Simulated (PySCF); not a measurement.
Rapidly exchanging positions averaged, relativity neglected, a single conformation, no solvent. GFN2-xTB structure; PBE0/pcSseg-1 with gauge-including orbitals; PySCF 2.14.0 with density-fitted response routines.

Shifts are taken against calculated references (same method and geometry level): ¹H (σ = 31.72 ppm) and ¹³C (σ = 186.93 ppm) against TMS. Shifts are as computed. Against solution values, carbons near 30 ppm lie about +3 ppm off and those near 130 ppm about +5 ppm. Of 1211 compounds with measured shifts, 218 miss one by over three times the rms of a fit or turn the order of signals round; such compounds aren't used in these exercises. OH and NH positions are gas-phase values without hydrogen bonding to other molecules.

Question: Order these molecules by the shift of their most shielded carbon, lowest δ first.
A. C1C[C@@H]2[SiH2]O[SiH2][C@@H]2C1
B. O[SiH2]/C(=C/CF)CCF
C. CC#C[C@@H]([SiH3])/C(F)=C\F

Answer: C (4.9 ppm, propargylic methyl carbon), A (27.7 ppm, sp3 CH bonded to Si), B (34.9 ppm, allylic sp3 CH2).

Question: Order these molecules by the shift of their most deshielded carbon-bound hydrogen, lowest δ first.
A. O[SiH2]/C(=C/CF)CCF
B. C#CC(C)(C)n1cccc1
C. CC#C[C@@H]([SiH3])/C(F)=C\F
D. C1C[C@@H]2[SiH2]O[SiH2][C@@H]2C1

Answer: D (2.00 ppm, hydrogen on an sp3 CH bonded to Si), A (6.50 ppm, hydrogen on an alkene CH), B (6.98 ppm, hydrogen on an aromatic CH next to a ring nitrogen), C (7.47 ppm, hydrogen on an alkene CH).

Question: How many ¹³C and ¹H signals does each give (equivalence by symmetry and fast rotation, but not about amide C–N or C=N bonds)? `O[SiH2]/C(=C/CF)CCF`, `C1C[C@@H]2[SiH2]O[SiH2][C@@H]2C1`, `CC#C[C@@H]([SiH3])/C(F)=C\F`, `C#CC(C)(C)n1cccc1`

Answer: O[SiH2]/C(=C/CF)CCF: 5 C, 6 H; C1C[C@@H]2[SiH2]O[SiH2][C@@H]2C1: 3 C, 7 H; CC#C[C@@H]([SiH3])/C(F)=C\F: 6 C, 4 H; C#CC(C)(C)n1cccc1: 6 C, 4 H.

Time and hardware: 4 timed runs behind this (PBE0/pcSseg-1 NMR shielding; inputs of 17 to 21 atoms) took 37 to 65 s of wall time each, on one thread of various Arm Neoverse processors (where recorded). Some hosts were shared, so the times are rough.
